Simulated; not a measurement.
`[F][InH][SeH]` + `N#CO[SiH3]` → `N#C[O][InH][F]` + `[SiH3][SeH]` at 400 K and 1 bar (redistribution).

Computed with an electronic-structure code on PBE0-D4/def2-TZVP structures; ΔE is electronic, products minus reactants. CCSD(T)/CBS is the MP2 limit (def2-TZVPP, def2-QZVPP) plus CCSD(T) − MP2 in def2-TZVPP, frozen cores. def2 core potentials past Kr. For In, Se outer-core shells are correlated without core-valence functions, which leaves a few kJ/mol of doubt a bond. Scalar relativity is left out up to krypton. One conformer a species, not always the lowest.

```csv
species,CCSD(T)/CBS energy (Eh),H − E (kJ/mol),S (J/(mol·K))
`[F][InH][SeH]`,-2691.57127,66.5,354.5
`N#CO[SiH3]`,-458.79584,124.5,327.0
`N#C[O][InH][F]`,-458.13560,82.0,379.9
`[SiH3][SeH]`,-2692.20088,107.1,307.6
```

H − E and S are ideal-gas, rigid-rotor, harmonic terms from PBE0-D4/def2-TZVP, for one conformer and one mirror image of each species. 1 Eh = 2625.50 kJ/mol, R = 8.31446 J/(mol·K).

Question: By hand: ΔE, ΔH, ΔS and ΔG.

Answer: ΔE = (-458.13560) + (-2692.20088) − (-2691.57127) − (-458.79584) = 0.03063 Eh = 80.4 kJ/mol. Δ(H − E) = 82.0 + 107.1 − 66.5 − 124.5 = -1.9, so ΔH = 78.5 kJ/mol. ΔS = 379.9 + 307.6 − 354.5 − 327.0 = 6.0 J/(mol·K). ΔG = 78.5 − 400 × (6.0)/1000 = 76.1 kJ/mol.

Question: By hand: the equilibrium constant, and the temperature at which ΔG would vanish if ΔH and ΔS stayed fixed.

Answer: log₁₀ K = −ΔG/(RT ln 10) = -9.9. ΔG = 0 at ΔH/ΔS = 13083 K, far beyond where these terms or the molecules hold.

The number of gas molecules stays the same, so ΔS is small and ΔH decides. A doubt of 5 kJ/mol in ΔE shifts log₁₀ K by 0.7 here. Other conformers and mirror images would add mixing entropy, several J/(mol·K) or more a flexible species. Modes under 60 cm⁻¹, often nearly free rotors, make the harmonic entropy too high. These are equilibria of isolated gas molecules and say nothing of rates. Largest T1 diagnostic: 0.017 (customary marks: 0.02 for closed shells, 0.045 for open ones).

Wall times of runs on species here (5 to 7 atoms): PBE0-D4/def2-TZVPP single point (4 runs), 1.4 to 3.7 s each on 2 threads; CCSD(T)/def2-QZVPP single point, 13 s on one NVIDIA H100 GPU, with 2 threads; CCSD(T)/def2-TZVPP single point (4 runs), 9 s to 2.7 min each on 2 threads, plus one NVIDIA H100 GPU for one of the runs; PBE0-D4/def2-TZVP vibrational analysis (4 runs), 33 s to 2.2 min each on 2 threads. They ran on AMD EPYC 7R13 or Arm Neoverse V1 (where recorded). Some hosts and some GPUs were shared, and the program was a development build.
